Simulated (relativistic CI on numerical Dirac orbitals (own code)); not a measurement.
Og I: sensitivity of the levels to the model

Base calculation: Dirac-Coulomb-Breit CI, KLI orbitals optimised for each configuration, model QED (radiative potential, 1s self-energy scaled to tabulated hydrogen-like ionisation energies up to Z = 110 and extrapolated), valence Slater integrals scaled by 0.85, P86 correlation energy added to each configuration.

Configuration list (outside the closed core [Rn] 5f14 6d10 7s2): 7p6, 7p5 7d, 7p5 8s, 7p5 9s, 7p5 9p, 7p5 8d, 7p5 8p, 7p5 6f, 7p5 9d, 7p5 7f, 7p5 5g, 7p5 8f, 7p5 9f. Double excitations out of closed p, d and f shells are left out; levels of such configurations are missing from the list, as are those of other unlisted configurations, and high levels can miss mixing partners.

Variants: (1) no correlation estimate; (2) valence Slater integrals scaled by 0.75; (3) configuration mixing switched off; (4) one mean potential for all configurations. Shifts of the energy above 7p6 1S_0, in cm⁻¹, for the lowest level and the first level of each name with at least 55 % of one term (blank where a level changes its place among those of its configuration and J or its character, or is not in the variant):

| Level | Base | Δ(1) | Δ(2) | Δ(3) | Δ(4) |
| --- | --- | --- | --- | --- | --- |
| 7p6 1S_0 | 0.0 | 0.0 | 0.0 | 0.0 | 0.0 |
| 7p5 8s 3P°_2 | 33089.3 | -3860.4 | +161.6 | +233.9 | +956.0 |
| 7p5 8s 1P°_1 | 36604.7 | -3910.7 | -224.1 | +733.9 | +1067.0 |
| 7p5 8p 3D_3 | 51918.1 | -5673.2 | -14.0 | +5.7 | +2218.0 |
| 7p5 8p 1P_1 | 52094.4 | -5672.4 | -49.3 | -1.7 | +2215.5 |
| 7p5 8p 3P_2 | 52702.0 | -5667.9 | -104.0 | -27.3 | +2289.1 |
| 7p5 7d 3P°_0 | 53283.4 | -5541.2 | +222.1 | +92.3 | +1477.6 |
| 7p5 8p 1S_0 | 53739.0 | -5677.4 | -230.4 | +25.2 | +2824.2 |
| 7p5 7d 3P°_1 | 53863.6 | -5595.5 | +109.9 | +26.1 | +1625.9 |
| 7p5 7d 3F°_4 | 53943.9 | -5546.5 | +51.6 | +45.6 | +1591.8 |
| 7p5 7d 3D°_3 | 55428.4 | -5534.4 | -114.7 | -15.1 | +1778.0 |
| 7p5 9s 3P°_2 | 56206.5 | -6231.7 | -28.0 | -109.7 | +2365.5 |
| 7p5 9p 3D_3 | 61399.0 | -7011.8 | -26.6 | -68.8 | +2591.3 |
| 7p5 9p 1P_1 | 61459.3 | -7011.6 | -35.8 | -76.8 | +2585.1 |
| 7p5 8d 3P°_0 | 61487.5 | -6766.5 | +93.0 | -36.4 | +2429.5 |
| 7p5 9p 3P_2 | 61635.5 | -7016.9 | -58.2 | -38.5 | +2636.3 |
| 7p5 8d 3F°_4 | 61648.7 | -6769.5 | +15.1 | -52.8 | +2537.9 |
| 7p5 8d 3P°_1 | 61821.7 | -6757.0 | +21.3 | -146.8 | +2364.6 |
| 7p5 9p 1S_0 | 62112.0 | -7006.2 | -108.8 | -89.1 | +3119.9 |
| 7p5 8d 3D°_3 | 62355.2 | -6774.3 | -64.3 | -37.6 |  |
| 7p5 8d 1F°_3 | 62445.8 | -6780.0 | -33.7 | -26.9 |  |
| 7p5 6f 3D_1 | 62624.2 | -6869.9 | -20.3 | -34.6 | +2803.5 |

Correlation outside the listed configurations is missing or only estimated: errors of thousands of cm⁻¹ between configurations and terms are usual at this charge. Rates and lifetimes follow the computed energies and can be off by large factors. The fine structure of a lone outer electron comes out too small, for d and f at times inverted, and misplaced configurations move strength between like terms.

Ionisation energy from the two ground configurations alone: base 8.83 eV; no correlation estimate 7.77 eV; valence Slater integrals scaled by 0.75 8.826 eV.

LS names give the leading component of a level, which can be under half, so a name can repeat, a term be missing and a line seem to break the LS rules.

Cost: 5 timed runs behind this took 1.2 to 4 s of wall time each (median 3.9 s), on one thread of AMD EPYC 7R43 (Zen 3). The hosts were shared, so the times are rough.
